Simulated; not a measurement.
Reactions of Cl₂H₂SeSn (`[Cl][SnH]([Cl])[SeH]`).

Isolated molecules relaxed with PBE0-D4/def2-TZVP; ΔE leaves out vibrations. CCSD(T)/CBS is the MP2 limit (def2-TZVPP, def2-QZVPP) plus CCSD(T) − MP2 in def2-TZVPP, frozen cores. This one scheme is used for every species. Functionals use def2-TZVPP. def2 core potentials past Kr. For Se, Sn outer-core shells are correlated without core-valence functions, which leaves a few kJ/mol of doubt a bond. Scalar relativity is left out up to krypton. Each species was taken in one conformer, which may not be the lowest.

```csv
reaction,CCSD(T)/CBS(def2) (kJ/mol)
`[Cl][SnH]([Cl])[SeH]` + `N=C[SiH3]` → `N=C[SiH2][SeH]` + `[Cl][SnH2][Cl]`,17
`[Cl][SnH]([Cl])[SeH]` + SiH₄ → `[SiH3][SeH]` + `[Cl][SnH2][Cl]`,25
`[Cl][SnH]([Cl])[SeH]` + `C[O][SnH]([Cl])[Cl]` → `C[O][Sn]([Cl])([Cl])[SeH]` + `[Cl][SnH2][Cl]`,?
`[Cl][SnH]([Cl])[SeH]` + `[SiH3][SeH]` → `[SeH][SiH2][SeH]` + `[Cl][SnH2][Cl]`,16
`[Cl][SnH]([Cl])[SeH]` + `CO[SiH](C)F` → `C[O][SnH]([Cl])[Cl]` + `C[SiH](F)[SeH]`,100
`[Cl][SnH]([Cl])[SeH]` + `CS[SiH3]` → `CS[SiH2][SeH]` + `[Cl][SnH2][Cl]`,?
`[Cl][SnH]([Cl])[SeH]` + CH₃SH → `C[S][SnH]([Cl])[Cl]` + H₂Se,12
`[Cl][SnH]([Cl])[SeH]` + PH₃ → `P[SeH]` + `[Cl][SnH2][Cl]`,69
```

Fill in the missing values. (Best estimate.)

Computed: `[Cl][SnH]([Cl])[SeH]` + `C[O][SnH]([Cl])[Cl]` → `C[O][Sn]([Cl])([Cl])[SeH]` + `[Cl][SnH2][Cl]`: +1.8 kJ/mol; `[Cl][SnH]([Cl])[SeH]` + `CS[SiH3]` → `CS[SiH2][SeH]` + `[Cl][SnH2][Cl]`: +15.0 kJ/mol.

Largest T1 diagnostic: 0.013, for PH₃.

Wall times of runs on species here (3 to 12 atoms): PBE0-D4/def2-TZVPP single point (18 runs), 0.35 to 6 s each on 2 to 4 threads, plus one NVIDIA H100 GPU for one of the runs; PBE0-D4/def2-TZVP vibrational analysis (14 runs), 4.5 s to 3.1 min each on 2 to 4 threads. They ran on various AMD EPYC, Arm Neoverse and Intel Xeon processors (where recorded). Some hosts and some GPUs were shared with other jobs. The program was a development build.
